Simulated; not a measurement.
Molecular dynamics of FH$_{5}$Sn

input.yaml

```yaml
crystal:
  periodic: [false, false, false]
  atoms:
    - { symbol: Sn, position_ang: [-0.209739, 0.0, -0.146239] }
    - { symbol: H, position_ang: [-0.043073, 0.0, 1.909864] }
    - { symbol: H, position_ang: [1.509811, 0.0, -0.004535] }
    - { symbol: H, position_ang: [-0.699075, 1.462706, -0.869623] }
    - { symbol: H, position_ang: [-0.699075, -1.462706, -0.869623] }
    - { symbol: F, position_ang: [-2.00885, 0.0, 1.103166] }
    - { symbol: H, position_ang: [-0.991301, 0.0, 1.806288] }
basis:
  gaussian: { orbitals: def2-SVP }
hamiltonian:
  xc: pbe0
md:
  timestep: 0.5
  n_steps: 114
  ensemble: nve
  temperature: 300.0
  initial_velocities: maxwell_boltzmann
  seed: 9597
```

Command:

```bash
$ dft run input.yaml --threads 1 --pin off --max-ram 2048MiB --backend cpu --events-out ev --progress --plain --runs-dir out
```

It starts at the highest image of a converged band. Of that band: A vibrational analysis at the climbing image gives 2 clearly imaginary modes (1097i, 139i cm⁻¹): a point of higher order, so a lower path passes nearby.

Output, in part (one step line in 2, the closing report, with atoms numbered from 0):

```
md step     0: t =     0.00 fs  T =   300.0 K  F+E_penalty+E_count = -8622.60495837 eV  E_kin = 0.193890 eV  conserved = -8622.41106837 eV  (24 SCF iters)
md step     2: t =     1.00 fs  T =   284.3 K  F+E_penalty+E_count = -8622.59469849 eV  E_kin = 0.183751 eV  conserved = -8622.41094797 eV  (27 SCF iters)
md step     4: t =     2.00 fs  T =   245.9 K  F+E_penalty+E_count = -8622.56969346 eV  E_kin = 0.158938 eV  conserved = -8622.41075537 eV  (27 SCF iters)
md step     6: t =     3.00 fs  T =   202.5 K  F+E_penalty+E_count = -8622.54146096 eV  E_kin = 0.130886 eV  conserved = -8622.41057519 eV  (27 SCF iters)
md step     8: t =     4.00 fs  T =   171.4 K  F+E_penalty+E_count = -8622.52123347 eV  E_kin = 0.110768 eV  conserved = -8622.41046575 eV  (27 SCF iters)
md step    10: t =     5.00 fs  T =   163.6 K  F+E_penalty+E_count = -8622.51620802 eV  E_kin = 0.105751 eV  conserved = -8622.41045685 eV  (27 SCF iters)
md step    12: t =     6.00 fs  T =   181.1 K  F+E_penalty+E_count = -8622.52762527 eV  E_kin = 0.117073 eV  conserved = -8622.41055191 eV  (27 SCF iters)
md step    14: t =     7.00 fs  T =   216.6 K  F+E_penalty+E_count = -8622.55071036 eV  E_kin = 0.139996 eV  conserved = -8622.41071456 eV  (27 SCF iters)
md step    16: t =     8.00 fs  T =   257.4 K  F+E_penalty+E_count = -8622.57723379 eV  E_kin = 0.166389 eV  conserved = -8622.41084494 eV  (27 SCF iters)
md step    18: t =     9.00 fs  T =   295.2 K  F+E_penalty+E_count = -8622.60157983 eV  E_kin = 0.190761 eV  conserved = -8622.41081863 eV  (27 SCF iters)
md step    20: t =    10.00 fs  T =   334.9 K  F+E_penalty+E_count = -8622.62713899 eV  E_kin = 0.216476 eV  conserved = -8622.41066269 eV  (27 SCF iters)
md step    22: t =    11.00 fs  T =   391.8 K  F+E_penalty+E_count = -8622.66380629 eV  E_kin = 0.253215 eV  conserved = -8622.41059126 eV  (27 SCF iters)
md step    24: t =    12.00 fs  T =   473.2 K  F+E_penalty+E_count = -8622.71648136 eV  E_kin = 0.305817 eV  conserved = -8622.41066428 eV  (27 SCF iters)
md step    26: t =    13.00 fs  T =   574.4 K  F+E_penalty+E_count = -8622.78196520 eV  E_kin = 0.371229 eV  conserved = -8622.41073580 eV  (27 SCF iters)
md step    28: t =    14.00 fs  T =   689.7 K  F+E_penalty+E_count = -8622.85656306 eV  E_kin = 0.445766 eV  conserved = -8622.41079724 eV  (27 SCF iters)
md step    30: t =    15.00 fs  T =   814.1 K  F+E_penalty+E_count = -8622.93710592 eV  E_kin = 0.526130 eV  conserved = -8622.41097633 eV  (27 SCF iters)
md step    32: t =    16.00 fs  T =   932.5 K  F+E_penalty+E_count = -8623.01401680 eV  E_kin = 0.602690 eV  conserved = -8622.41132636 eV  (26 SCF iters)
md step    34: t =    17.00 fs  T =  1016.0 K  F+E_penalty+E_count = -8623.06832787 eV  E_kin = 0.656646 eV  conserved = -8622.41168205 eV  (27 SCF iters)
md step    36: t =    18.00 fs  T =  1038.9 K  F+E_penalty+E_count = -8623.08296991 eV  E_kin = 0.671431 eV  conserved = -8622.41153861 eV  (27 SCF iters)
md step    38: t =    19.00 fs  T =  1022.5 K  F+E_penalty+E_count = -8623.07152468 eV  E_kin = 0.660844 eV  conserved = -8622.41068026 eV  (27 SCF iters)
md step    40: t =    20.00 fs  T =  1041.4 K  F+E_penalty+E_count = -8623.08336258 eV  E_kin = 0.673049 eV  conserved = -8622.41031384 eV  (27 SCF iters)
md step    42: t =    21.00 fs  T =  1125.6 K  F+E_penalty+E_count = -8623.13847967 eV  E_kin = 0.727475 eV  conserved = -8622.41100511 eV  (27 SCF iters)
md step    44: t =    22.00 fs  T =  1220.8 K  F+E_penalty+E_count = -8623.20037869 eV  E_kin = 0.788983 eV  conserved = -8622.41139589 eV  (27 SCF iters)
md step    46: t =    23.00 fs  T =  1289.2 K  F+E_penalty+E_count = -8623.24435014 eV  E_kin = 0.833218 eV  conserved = -8622.41113199 eV  (27 SCF iters)
md step    48: t =    24.00 fs  T =  1348.0 K  F+E_penalty+E_count = -8623.28209924 eV  E_kin = 0.871209 eV  conserved = -8622.41089028 eV  (27 SCF iters)
md step    50: t =    25.00 fs  T =  1415.6 K  F+E_penalty+E_count = -8623.32596269 eV  E_kin = 0.914884 eV  conserved = -8622.41107911 eV  (27 SCF iters)
md step    52: t =    26.00 fs  T =  1474.2 K  F+E_penalty+E_count = -8623.36422784 eV  E_kin = 0.952752 eV  conserved = -8622.41147609 eV  (27 SCF iters)
md step    54: t =    27.00 fs  T =  1492.9 K  F+E_penalty+E_count = -8623.37619227 eV  E_kin = 0.964892 eV  conserved = -8622.41129995 eV  (27 SCF iters)
md step    56: t =    28.00 fs  T =  1491.2 K  F+E_penalty+E_count = -8623.37438223 eV  E_kin = 0.963778 eV  conserved = -8622.41060466 eV  (27 SCF iters)
md step    58: t =    29.00 fs  T =  1522.6 K  F+E_penalty+E_count = -8623.39487377 eV  E_kin = 0.984076 eV  conserved = -8622.41079745 eV  (27 SCF iters)
md step    60: t =    30.00 fs  T =  1572.9 K  F+E_penalty+E_count = -8623.42794356 eV  E_kin = 1.016585 eV  conserved = -8622.41135823 eV  (27 SCF iters)
md step    62: t =    31.00 fs  T =  1596.6 K  F+E_penalty+E_count = -8623.44299481 eV  E_kin = 1.031866 eV  conserved = -8622.41112923 eV  (27 SCF iters)
md step    64: t =    32.00 fs  T =  1606.7 K  F+E_penalty+E_count = -8623.44916367 eV  E_kin = 1.038412 eV  conserved = -8622.41075141 eV  (27 SCF iters)
md step    66: t =    33.00 fs  T =  1632.6 K  F+E_penalty+E_count = -8623.46614108 eV  E_kin = 1.055125 eV  conserved = -8622.41101633 eV  (25 SCF iters)
md step    68: t =    34.00 fs  T =  1651.2 K  F+E_penalty+E_count = -8623.47891808 eV  E_kin = 1.067177 eV  conserved = -8622.41174096 eV  (26 SCF iters)
md step    70: t =    35.00 fs  T =  1606.0 K  F+E_penalty+E_count = -8623.44973980 eV  E_kin = 1.037974 eV  conserved = -8622.41176624 eV  (26 SCF iters)
md step    72: t =    36.00 fs  T =  1505.0 K  F+E_penalty+E_count = -8623.38328966 eV  E_kin = 0.972665 eV  conserved = -8622.41062447 eV  (26 SCF iters)
md step    74: t =    37.00 fs  T =  1442.9 K  F+E_penalty+E_count = -8623.34277584 eV  E_kin = 0.932532 eV  conserved = -8622.41024337 eV  (26 SCF iters)
md step    76: t =    38.00 fs  T =  1454.8 K  F+E_penalty+E_count = -8623.35120234 eV  E_kin = 0.940268 eV  conserved = -8622.41093415 eV  (26 SCF iters)
md step    78: t =    39.00 fs  T =  1489.4 K  F+E_penalty+E_count = -8623.37366898 eV  E_kin = 0.962578 eV  conserved = -8622.41109056 eV  (26 SCF iters)
md step    80: t =    40.00 fs  T =  1526.9 K  F+E_penalty+E_count = -8623.39767599 eV  E_kin = 0.986809 eV  conserved = -8622.41086739 eV  (26 SCF iters)
md step    82: t =    41.00 fs  T =  1580.6 K  F+E_penalty+E_count = -8623.43249568 eV  E_kin = 1.021512 eV  conserved = -8622.41098417 eV  (26 SCF iters)
md step    84: t =    42.00 fs  T =  1635.8 K  F+E_penalty+E_count = -8623.46872892 eV  E_kin = 1.057243 eV  conserved = -8622.41148600 eV  (26 SCF iters)
md step    86: t =    43.00 fs  T =  1648.5 K  F+E_penalty+E_count = -8623.47699936 eV  E_kin = 1.065438 eV  conserved = -8622.41156127 eV  (26 SCF iters)
md step    88: t =    44.00 fs  T =  1616.3 K  F+E_penalty+E_count = -8623.45532247 eV  E_kin = 1.044602 eV  conserved = -8622.41072051 eV  (22 SCF iters)
md step    90: t =    45.00 fs  T =  1605.0 K  F+E_penalty+E_count = -8623.44783409 eV  E_kin = 1.037287 eV  conserved = -8622.41054685 eV  (26 SCF iters)
md step    92: t =    46.00 fs  T =  1629.8 K  F+E_penalty+E_count = -8623.46456856 eV  E_kin = 1.053347 eV  conserved = -8622.41122170 eV  (26 SCF iters)
md step    94: t =    47.00 fs  T =  1642.8 K  F+E_penalty+E_count = -8623.47283559 eV  E_kin = 1.061764 eV  conserved = -8622.41107206 eV  (26 SCF iters)
md step    96: t =    48.00 fs  T =  1653.7 K  F+E_penalty+E_count = -8623.47930762 eV  E_kin = 1.068810 eV  conserved = -8622.41049762 eV  (26 SCF iters)
md step    98: t =    49.00 fs  T =  1709.3 K  F+E_penalty+E_count = -8623.51529421 eV  E_kin = 1.104737 eV  conserved = -8622.41055729 eV  (27 SCF iters)
md step   100: t =    50.00 fs  T =  1803.0 K  F+E_penalty+E_count = -8623.57661206 eV  E_kin = 1.165250 eV  conserved = -8622.41136232 eV  (27 SCF iters)
md step   102: t =    51.00 fs  T =  1865.1 K  F+E_penalty+E_count = -8623.61733137 eV  E_kin = 1.205425 eV  conserved = -8622.41190623 eV  (27 SCF iters)
md step   104: t =    52.00 fs  T =  1853.1 K  F+E_penalty+E_count = -8623.60898869 eV  E_kin = 1.197681 eV  conserved = -8622.41130727 eV  (27 SCF iters)
md step   106: t =    53.00 fs  T =  1812.1 K  F+E_penalty+E_count = -8623.58210919 eV  E_kin = 1.171173 eV  conserved = -8622.41093581 eV  (26 SCF iters)
md step   108: t =    54.00 fs  T =  1772.8 K  F+E_penalty+E_count = -8623.55705581 eV  E_kin = 1.145777 eV  conserved = -8622.41127909 eV  (26 SCF iters)
md step   110: t =    55.00 fs  T =  1715.6 K  F+E_penalty+E_count = -8623.51972979 eV  E_kin = 1.108774 eV  conserved = -8622.41095598 eV  (27 SCF iters)
md step   112: t =    56.00 fs  T =  1665.5 K  F+E_penalty+E_count = -8623.48682712 eV  E_kin = 1.076390 eV  conserved = -8622.41043739 eV  (26 SCF iters)
md step   114: t =    57.00 fs  T =  1665.1 K  F+E_penalty+E_count = -8623.48676573 eV  E_kin = 1.076148 eV  conserved = -8622.41061760 eV  (22 SCF iters)
Total energy: -8623.48679569 eV, -316.9072945322 hartree
Atom 0 at    -0.061341    -0.001345    -0.218448 Å, force     0.128857    -0.377173    -0.524998 eV/Å
Atom 1 at     0.952607     0.002591     1.100384 Å, force     0.434156    -0.140359     0.866528 eV/Å
Atom 2 at     1.198150     0.045135    -1.483957 Å, force    -0.934558    -0.072147     0.295354 eV/Å
Atom 3 at    -0.966282     1.421594    -0.011374 Å, force    -0.085144     0.126779    -0.355133 eV/Å
Atom 4 at    -1.097812    -1.411885    -0.109966 Å, force     0.470682     0.462786    -0.333176 eV/Å
Atom 5 at    -2.841467     0.009515     1.553176 Å, force     0.057701    -0.149371     1.667746 eV/Å
Atom 6 at    -2.793029    -0.078342     2.499610 Å, force    -0.071695     0.149485    -1.616322 eV/Å
Dipole moment:    -0.150502    -0.043797     0.376934 e Å
```

All steps were run. The conserved energy stayed within 0.13 meV per atom of its start (net change 0.064 meV per atom), so the integration is sound. The kinetic energy rose, since the run started high on the potential surface and went downhill. It ends in pieces (FH + H4Sn), so much of that is their flight and rotation, not heat. A run of 0.057 ps of so small a system gives no equilibrium averages. The orbitals stay closed-shell, which can raise the energy where a bond breaks towards radicals; this wasn't checked here.

Between its relaxed ends the band would form Sn1–F6, H2–H7 and break Sn1–H2, F6–H7. These pairs go: Sn1–F6 2.19 → 3.30 Å, H2–H7 0.95 → 4.00 Å, Sn1–H2 2.06 → 1.66 Å, F6–H7 1.24 → 0.95 Å. In the last frame they stand as before the step (other bonds may differ from the relaxed reactants and products). Also parted: Sn1–H7 2.10 → 3.85 Å. It ends as FH + H4Sn. Pairs count as bonded within 1.25 times the sum of covalent radii (0.12 Å more for H–H).

Last frame:

```xyz
7
Properties=species:S:1:pos:R:3
Sn -0.061 -0.001 -0.218
H 0.953 0.003 1.100
H 1.198 0.045 -1.484
H -0.966 1.422 -0.011
H -1.098 -1.412 -0.110
F -2.841 0.009 1.553
H -2.793 -0.078 2.500
```

Time of the run: 8.6 min on 1 thread of Intel(R) Xeon(R) Platinum 8259CL CPU @ 2.50GHz (Skylake/Cascade Lake) (shared host), peak memory 0.14 GiB.
